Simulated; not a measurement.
All-electron atom: Pa66+ in [Ar] 3d7. Method: scalar-relativistic Kohn-Sham, SCAN, spin-polarised, spherical densities, finite nucleus; open shells are filled with parallel spins first (spin-orbit coupling, left out, can overturn this in heavy ions); meta-GGA in the generalised Kohn-Sham scheme; Fermi nuclear charge, rms radius 5.6995 fm; computed with a radial shooting solver on a logarithmic mesh with Libxc functionals.

Normalised radial functions P(r) = r R(r), r in bohr:

```
   r/bohr * 3d down (the largest magnitude, 2.83, reaches the edge; | marks zero)
 0.001115 *
 0.001406 *
 0.001773 *
 0.002254 *
 0.002842 *
 0.003585 *
 0.004521 *
 0.005747 *
 0.007247 *
  0.00914 |*
  0.01162 |*
  0.01465 | *
  0.01848 |   *
   0.0233 |      *
  0.02963 |          *
  0.03736 |                *
  0.04712 |                         *
  0.05942 |                                   *
  0.07554 |                                             *
  0.09526 |                                                     *
   0.1201 |                                                      *
   0.1515 |                                               *
   0.1926 |                                 *
   0.2429 |                  *
   0.3063 |       *
   0.3894 | *
   0.4911 *
   0.6193 *
    0.781 *
```

3d down: eigenvalue -7683.2 eV, 0 radial nodes, <r> = 0.133 bohr, 90 % of the charge inside 0.204 bohr.

Timing: the calculation behind this took 0.13 s (wall time) on one thread (processor not recorded).
